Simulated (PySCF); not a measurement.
# [Ra(H2CO)]2+ relaxed at several levels

Computed with PySCF 2.14.0, def2-SVP on the ligands, density fitting, scalar-relativistic core potentials, no spin-orbit coupling, vacuum. Each row is relaxed at its own level from the same template. Distances are means of the shortest metal–ligand contacts, charges and spins Mulliken's; removal energies are rigid, with the ligand's formal charge and no counterpoise, so too large; for an anion taken off a cation in vacuum most of it is the attraction of opposite charges, and multiply charged cations can part far more cheaply with an electron moved from ligand to metal.

| level | basis on the metal | point group | M–H2CO (Å) | charge on M (e) | HOMO–LUMO gap (eV) | removal of one H2CO (eV) | strongest infrared band, degenerate modes summed (cm⁻¹) | unstable modes (below −25 cm⁻¹) |
| --- | --- | --- | --- | --- | --- | --- | --- | --- |
| PBE0 | CRENBL with ECP78 | C2v | 2.596 | 1.83 | 6.72 | 2.08 | 1784 | 0 |

**Question.** What does the calculation give for BP86, CRENBL with ECP78?

**Answer.** point group: C2v, M–H2CO (Å): 2.605, charge on M (e): 1.81, HOMO–LUMO gap (eV): 3.85, removal of one H2CO (eV): 2.03, strongest infrared band, degenerate modes summed (cm⁻¹): 1694, unstable modes (below −25 cm⁻¹): 0.
```xyz
5

Ra    0.0000    0.0000   -0.2316
O     0.0000    0.0000    2.3735
C     0.0000    0.0000    3.6123
H     0.9605    0.0000    4.1853
H    -0.9605    0.0000    4.1853
```

One start shape was tried for each, so a minimum needn't be the lowest isomer.

Cost: 8 timed runs behind this (inputs of 5 atoms) took 0.1 to 31 s of wall time each (median 9.2 s), on 2 threads of Intel Xeon Platinum 8488C (Sapphire Rapids). The hosts were shared with other jobs, which can slow a run.
